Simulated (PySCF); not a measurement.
Electrostatic solvation of a mixed set.

All values: wB97X-D/def2-SVPD (PySCF, non-relativistic), each on one gas-phase PBE0-D3(BJ)/def2-SVP geometry that isn't relaxed in the solvent. The solvent is an IEF-PCM continuum (cavity from Bondi-type radii × 1.2). The model holds no explicit solvent molecules, cavitation or dispersion.

Question: Order them by E(solvent) − E(gas) in chloroform (ε = 4.711), most negative first (kcal/mol).
A. `[CH:1]#[C:2][Si@H:3]([NH2:4])[CH2:5][CH:6]=[CH2:7]` with C2–Si3–N4–H 57° and -162°, C2–Si3–C5–C6 175°, Si3–C5–C6–C7 -101°
B. `[CH:1]#[C:2][C@@H:3]1[CH2:4][CH2:5][Si@@H:6]1[NH2:7]` with C5–Si6–N7–H -56° and 157°, C2–C3–C4–C5 -86°, C3–C4–C5–Si6 -24°, C4–C5–Si6–N7 139°, C2–C3–Si6–C5 95°
C. `[CH:1]#[C:2][C@H:3]1[CH2:4][NH:5][SiH2:6][CH2:7]1` with C2–C3–C4–N5 169°, C3–C4–N5–Si6 -29°, C4–N5–Si6–C7 7°, N5–Si6–C7–C3 18°
D. `Cc1ccn([SiH3])c1`
E. `[N:1]#[C:2][C@@H:3]1[CH2:4][CH2:5][CH2:6][SiH2:7]1` with C2–C3–C4–C5 -165°, C3–C4–C5–C6 52°, C4–C5–C6–Si7 -37°, C5–C6–Si7–C3 11°

Answer: E (-5.3), A (-4.1), B (-3.7), C (-3.2), D (-2.1).

| SMILES | charge | ΔE (kcal/mol) | polarisation term (kcal/mol) | HOMO shift (eV) | dipole gas (D) | dipole solvent (D) | atoms | lowest singlet, gas (eV) | lowest singlet, solvent (eV) |
| --- | --- | --- | --- | --- | --- | --- | --- | --- | --- |
| N#C[C@@H]1CCC[SiH2]1 | 0 | -5.3 | -6.3 | +0.06 | 5.00 | 6.10 | 16 | 7.16 | 7.18 |
| C#C[Si@H](N)CC=C | 0 | -4.1 | -4.5 | +0.04 | 0.47 | 0.58 | 16 | 5.99 | 6.05 |
| C#C[C@@H]1CC[Si@@H]1N | 0 | -3.7 | -3.9 | -0.03 | 0.82 | 0.97 | 16 | 6.02 | 6.04 |
| C#C[C@H]1CN[SiH2]C1 | 0 | -3.2 | -3.4 | +0.09 | 0.72 | 0.88 | 16 | 6.13 | 6.16 |
| Cc1ccn([SiH3])c1 | 0 | -2.1 | -2.3 | -0.06 | 1.01 | 1.28 | 16 | 5.92 | 6.04 |

The polarisation term is half the interaction of the solute with the induced surface charges. Singlets are vertical TDDFT energies (frozen core, non-equilibrium response), the lowest in each medium.

wB97X-D is run here without its empirical dispersion term; that term would change no orbital, density or response property at a fixed geometry.

Time and hardware: 10 timed runs behind this (TDDFT wB97X-D/def2-SVPD; inputs of 16 atoms) needed 38 s to 8.6 min of wall time each (median 1.9 min), on one thread of Arm Neoverse N1 or Arm Neoverse V1. The hosts were shared with other jobs.
